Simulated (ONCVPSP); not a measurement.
# Plane-wave convergence, ONCV potential for niobium

- Element: Nb (Z = 41)
- Generator: ONCVPSP 4.0.1
- Type: optimised norm-conserving Vanderbilt (ONCV)
- Functional: PBE
- Relativity: fully relativistic
- Frozen core: [Kr]
- Valence charge: 5
- Reference configuration: 4d4 5s1
- Partial waves: 5s: rc 2.60 bohr, ncon 4, nbas 7, qcut 3.2 1/bohr, 2 projectors, debl 1.1 Ha; p scattering state at 0.15 Ha: rc 2.50 bohr, ncon 3, nbas 7, qcut 3.4 1/bohr, 1 projector; 4d: rc 2.45 bohr, ncon 4, nbas 9, qcut 6.4 1/bohr, 1 projector
- Local potential: polynomial inside 2.45 bohr (lpopt 4, dvloc0 1 Ha)
- Core correction: none

Open shells are filled in proportion to 2j + 1.

**Question.** For each optimised wave give the share of its norm inside rc, the residual kinetic energy above qcut (Ha) and the cutoffs (Ha) for errors of 10, 1, 0.1 and 0.01 mHa per electron.

**Answer.**

```
               wave  norm inside rc  residual KE  10 mHa  1 mHa  0.1 mHa  0.01 mHa
                 5s           0.205      1.2e-04     1.3    2.4      5.8      17.6
      s projector 2           0.286      4.5e-05     3.4    4.0      5.3      12.0
p projector 1 j=3/2           0.190      1.1e-03     1.6    6.0     28.9      65.6
p projector 1 j=1/2           0.201      7.8e-04     1.4    5.4     26.9      61.2
           4d j=5/2           0.672      2.2e-07    10.2   13.2     15.8      17.7
           4d j=3/2           0.684      2.3e-07    10.3   13.3     15.8      17.8
```

The occupied waves need 13 Ha and 16 Ha for 1 and 0.1 mHa. Note: ghosts flagged at negative energy: s at -65.6 eV; no localised positive-energy state flagged. A true bound ghost makes a file unfit for plane-wave use. 2 of 4 tests not solved or not reliable.

Run time: the ONCVPSP run behind this needed 4.1 s of wall time on one thread (processor not recorded).
